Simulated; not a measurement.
Born–Oppenheimer molecular dynamics of H$_{9}$NOSi$_{2}$ (13 atoms, charge 0, multiplicity 1). It starts at the highest image of a converged band. Of that band: Neighbouring images differ by up to 2.1 eV, so the band resolves the path poorly. A vibrational analysis at the climbing image gives one clearly imaginary mode, 911i cm⁻¹: a first-order saddle point.

Level of theory: UKS PBE/6-31G*.

```
ensemble                      : NVE (velocity Verlet)
time step                     : 0.5 fs
steps asked                   : 200
starting velocities drawn for : 100 K
seed                          : 3491
```

Frames 5 fs apart, positions in Å, forces in eV/Å.

Velocities at 20.0 fs (Å/ps):

```
Si 2.15 1.83 -3.81
O -1.70 0.54 3.80
H 9.00 -2.05 -3.31
H 4.77 4.05 -0.81
N -1.03 0.12 1.38
H -23.24 13.41 11.97
Si 0.62 -2.34 -0.25
H -9.46 3.08 11.07
H -15.60 -6.18 4.79
H 6.56 -11.07 7.18
H 1.54 4.94 -8.99
H -3.71 -0.98 0.22
H -5.67 -1.27 11.43
```

```xyz
13
Properties=species:S:1:pos:R:3:forces:R:3 time_fs=20.0 energy_less_start_eV=-0.022 T=115
Si -0.042 -0.806 -0.082 -0.23 0.01 -0.66
O -1.351 0.258 0.942 -0.35 0.35 0.77
H -1.048 -1.276 -1.117 0.25 0.09 0.25
H 1.357 -0.919 -0.622 0.12 -0.02 -0.01
N 0.139 -1.830 1.337 0.02 -0.39 0.29
H -1.041 1.104 0.436 -0.14 -0.23 0.04
Si 0.363 1.667 -1.144 0.61 -0.57 -0.44
H -0.997 0.370 1.864 -0.11 -0.14 -0.21
H -0.680 -2.254 1.812 0.55 0.28 -0.30
H 0.954 -2.466 1.357 -0.50 0.33 -0.02
H 1.817 1.921 -0.796 -0.08 0.06 -0.03
H 0.430 0.943 -2.498 -0.01 0.29 0.25
H -0.202 3.042 -1.447 -0.13 -0.07 0.08
13
Properties=species:S:1:pos:R:3:forces:R:3 time_fs=25.0 energy_less_start_eV=-0.079 T=156
Si -0.031 -0.797 -0.103 0.70 0.25 0.19
O -1.363 0.263 0.966 -0.84 -0.09 0.31
H -0.991 -1.281 -1.118 -0.26 -0.11 -0.17
H 1.389 -0.907 -0.625 -0.06 -0.15 0.04
N 0.134 -1.834 1.347 0.01 1.22 -0.72
H -1.171 1.132 0.505 0.03 0.01 -0.04
Si 0.369 1.653 -1.146 0.45 -0.47 0.07
H -1.054 0.367 1.890 0.17 -0.07 0.29
H -0.673 -2.241 1.787 -0.63 -0.23 0.30
H 0.912 -2.468 1.385 0.56 -0.36 -0.09
H 1.817 1.952 -0.843 0.00 0.05 0.03
H 0.410 0.969 -2.482 0.00 0.09 -0.28
H -0.246 3.024 -1.381 -0.14 -0.13 0.07
13
Properties=species:S:1:pos:R:3:forces:R:3 time_fs=30.0 energy_less_start_eV=-0.165 T=216
Si -0.015 -0.785 -0.122 0.60 0.24 0.18
O -1.386 0.268 0.998 -0.69 -0.15 0.65
H -0.978 -1.303 -1.143 -0.09 0.02 0.03
H 1.411 -0.929 -0.621 -0.05 -0.23 -0.01
N 0.128 -1.824 1.348 -0.23 -0.07 -0.08
H -1.296 1.160 0.569 0.10 -0.08 0.16
Si 0.379 1.635 -1.149 0.30 -0.65 0.09
H -1.086 0.345 1.940 0.03 0.00 -0.35
H -0.725 -2.242 1.784 0.74 0.37 -0.43
H 0.920 -2.495 1.390 -0.62 0.55 -0.16
H 1.816 1.995 -0.882 0.03 0.04 0.06
H 0.391 1.021 -2.519 0.01 0.09 -0.24
H -0.324 2.976 -1.298 -0.13 -0.13 0.10
13
Properties=species:S:1:pos:R:3:forces:R:3 time_fs=35.0 energy_less_start_eV=-0.318 T=324
Si 0.006 -0.772 -0.141 0.32 0.07 -0.12
O -1.420 0.270 1.037 -0.81 -0.32 0.04
H -0.985 -1.320 -1.162 0.19 0.21 0.30
H 1.423 -1.006 -0.622 0.02 -0.23 -0.11
N 0.119 -1.806 1.344 0.05 1.82 -0.94
H -1.399 1.175 0.660 0.05 0.14 0.03
Si 0.391 1.611 -1.151 0.25 -0.90 -0.35
H -1.098 0.323 1.956 0.24 0.02 0.29
H -0.709 -2.204 1.736 -0.85 -0.36 0.37
H 0.874 -2.463 1.362 0.69 -0.52 -0.08
H 1.818 2.048 -0.908 -0.11 0.02 0.05
H 0.373 1.097 -2.601 0.02 0.23 0.36
H -0.430 2.896 -1.190 -0.04 -0.18 0.16
13
Properties=species:S:1:pos:R:3:forces:R:3 time_fs=40.0 energy_less_start_eV=-0.528 T=472
Si 0.030 -0.758 -0.160 0.83 0.16 -0.11
O -1.465 0.268 1.079 -0.39 0.37 0.50
H -0.963 -1.297 -1.126 -0.25 0.01 -0.18
H 1.433 -1.133 -0.647 -0.17 -0.06 -0.10
N 0.110 -1.768 1.328 -0.17 -0.22 0.14
H -1.491 1.206 0.766 0.00 -0.32 0.08
Si 0.405 1.580 -1.155 0.01 -0.71 0.23
H -1.072 0.302 1.988 -0.04 -0.10 -0.37
H -0.768 -2.193 1.714 0.89 0.44 -0.43
H 0.882 -2.469 1.313 -0.74 0.61 0.00
H 1.798 2.108 -0.920 -0.08 0.05 0.09
H 0.359 1.219 -2.618 0.00 -0.01 -0.02
H -0.547 2.773 -1.044 0.08 -0.21 0.17
13
Properties=species:S:1:pos:R:3:forces:R:3 time_fs=45.0 energy_less_start_eV=-0.705 T=596
Si 0.061 -0.743 -0.181 0.57 -0.20 -0.70
O -1.517 0.269 1.127 -0.38 -0.23 0.10
H -0.987 -1.264 -1.118 -0.12 0.09 -0.09
H 1.408 -1.276 -0.697 -0.18 0.11 -0.12
N 0.100 -1.724 1.311 0.43 1.66 -0.32
H -1.583 1.206 0.876 -0.06 0.39 -0.15
Si 0.419 1.542 -1.157 -0.19 -0.48 0.70
H -1.036 0.261 1.978 0.16 -0.08 0.18
H -0.745 -2.131 1.645 -1.10 -0.34 0.38
H 0.818 -2.415 1.264 0.76 -0.67 0.02
H 1.760 2.178 -0.912 -0.02 0.03 0.12
H 0.346 1.341 -2.635 -0.04 -0.14 -0.19
H -0.644 2.602 -0.860 0.16 -0.15 0.06
13
Properties=species:S:1:pos:R:3:forces:R:3 time_fs=50.0 energy_less_start_eV=-0.772 T=644
Si 0.097 -0.729 -0.208 -0.22 -0.60 -1.48
O -1.573 0.271 1.178 -0.07 0.50 0.15
H -1.033 -1.207 -1.128 0.26 0.24 0.19
H 1.345 -1.396 -0.775 0.05 0.15 -0.14
N 0.094 -1.663 1.293 -0.07 -0.77 0.73
H -1.682 1.235 0.973 0.15 -0.51 0.19
Si 0.432 1.501 -1.154 -0.22 -0.11 0.45
H -0.983 0.205 1.971 -0.20 0.13 -0.25
H -0.821 -2.080 1.603 0.97 0.55 -0.38
H 0.817 -2.416 1.228 -0.70 0.65 0.21
H 1.715 2.251 -0.877 -0.09 -0.11 0.08
H 0.325 1.433 -2.678 -0.03 -0.15 0.43
H -0.703 2.399 -0.665 0.18 0.02 -0.17
13
Properties=species:S:1:pos:R:3:forces:R:3 time_fs=55.0 energy_less_start_eV=-0.783 T=651
Si 0.131 -0.720 -0.247 0.09 -0.85 -1.28
O -1.632 0.275 1.230 -0.14 -0.55 0.03
H -1.035 -1.103 -1.106 -0.16 -0.01 -0.12
H 1.288 -1.481 -0.885 0.07 0.14 -0.04
N 0.090 -1.605 1.284 0.73 1.46 0.05
H -1.757 1.222 1.094 0.00 0.63 -0.06
Si 0.443 1.459 -1.147 -0.21 0.37 1.02
H -0.958 0.174 1.934 0.04 0.08 0.19
H -0.809 -1.959 1.520 -1.18 -0.36 0.34
H 0.747 -2.356 1.233 0.71 -0.78 0.15
H 1.652 2.301 -0.823 0.02 -0.16 0.02
H 0.295 1.487 -2.641 -0.07 -0.21 0.03
H -0.722 2.201 -0.510 0.09 0.24 -0.35
13
Properties=species:S:1:pos:R:3:forces:R:3 time_fs=60.0 energy_less_start_eV=-0.767 T=640
Si 0.166 -0.719 -0.297 0.05 -1.32 -1.10
O -1.692 0.277 1.284 0.02 0.80 0.29
H -1.065 -0.997 -1.104 -0.14 -0.12 -0.10
H 1.246 -1.534 -1.003 0.02 0.10 0.09
N 0.093 -1.534 1.278 -0.24 -0.77 0.41
H -1.818 1.259 1.215 0.08 -0.62 -0.02
Si 0.452 1.419 -1.130 -0.15 0.78 1.19
H -0.942 0.166 1.921 -0.24 0.01 -0.05
H -0.893 -1.857 1.468 1.16 0.29 -0.16
H 0.734 -2.364 1.278 -0.63 0.76 0.12
H 1.596 2.316 -0.763 0.21 -0.10 -0.03
H 0.249 1.492 -2.597 -0.04 -0.20 -0.31
H -0.722 2.059 -0.435 -0.09 0.39 -0.31
13
Properties=species:S:1:pos:R:3:forces:R:3 time_fs=65.0 energy_less_start_eV=-0.791 T=657
Si 0.201 -0.730 -0.356 -0.64 -1.68 -0.61
O -1.753 0.285 1.341 -0.10 -0.24 0.20
H -1.117 -0.918 -1.120 0.38 -0.16 0.20
H 1.211 -1.566 -1.104 0.12 -0.07 0.07
N 0.097 -1.467 1.277 0.76 1.30 -0.56
H -1.874 1.244 1.325 -0.16 0.59 -0.12
Si 0.460 1.387 -1.105 -0.24 1.39 0.30
H -0.962 0.157 1.909 0.07 -0.07 0.15
H -0.856 -1.730 1.409 -1.18 -0.37 0.31
H 0.660 -2.292 1.354 0.70 -0.69 0.10
H 1.586 2.306 -0.713 0.16 -0.14 -0.14
H 0.198 1.448 -2.603 0.19 -0.17 0.32
H -0.738 2.006 -0.434 -0.04 0.31 -0.22
13
Properties=species:S:1:pos:R:3:forces:R:3 time_fs=70.0 energy_less_start_eV=-0.851 T=699
Si 0.231 -0.754 -0.420 -0.42 -1.70 0.32
O -1.815 0.296 1.402 -0.15 0.61 0.28
H -1.099 -0.879 -1.104 -0.05 -0.31 -0.10
H 1.202 -1.611 -1.189 0.12 -0.07 0.07
N 0.107 -1.389 1.270 -0.47 -0.90 -0.16
H -1.950 1.273 1.412 0.09 -0.43 -0.01
Si 0.466 1.366 -1.076 -0.24 1.66 0.25
H -0.986 0.141 1.920 -0.15 0.18 -0.08
H -0.911 -1.647 1.393 1.14 0.11 -0.08
H 0.660 -2.264 1.442 -0.35 0.88 -0.22
H 1.613 2.263 -0.696 0.10 -0.10 -0.16
H 0.189 1.366 -2.555 0.25 -0.06 -0.02
H -0.762 2.025 -0.485 0.14 0.13 -0.10
13
Properties=species:S:1:pos:R:3:forces:R:3 time_fs=75.0 energy_less_start_eV=-0.923 T=750
Si 0.258 -0.793 -0.481 -0.32 -1.35 0.94
O -1.880 0.311 1.466 -0.37 -0.04 0.08
H -1.088 -0.912 -1.107 -0.21 -0.35 -0.21
H 1.219 -1.669 -1.254 0.02 0.05 0.16
N 0.114 -1.317 1.257 0.77 0.84 -1.07
H -2.020 1.271 1.494 -0.03 0.28 0.00
Si 0.469 1.359 -1.045 -0.05 1.27 0.02
H -1.026 0.161 1.925 0.18 0.14 0.05
H -0.846 -1.568 1.380 -1.14 -0.40 0.17
H 0.650 -2.130 1.501 0.75 -0.61 0.17
H 1.667 2.196 -0.715 0.11 0.01 -0.06
H 0.238 1.270 -2.514 0.20 0.07 -0.36
H -0.758 2.079 -0.557 0.09 0.08 0.10
```

Of the whole run (100 fs, mean temperature of the second half 743 K): The conserved energy stayed within 0.083 meV per atom of its start (net change 0.044 meV per atom), so the integration is sound. The kinetic energy rose, since the run started high on the potential surface and went downhill. It ends in pieces (H2O + H7NSi2), so much of that is their flight and rotation, not heat. A run of 0.1 ps of so small a system gives no equilibrium averages. The orbitals stay closed-shell, which can raise the energy where a bond breaks towards radicals; this wasn't checked here.

The run took 6 min on 2 threads of AMD EPYC 9R14 (Zen 4), on a shared host, peak memory 0.19 GiB.
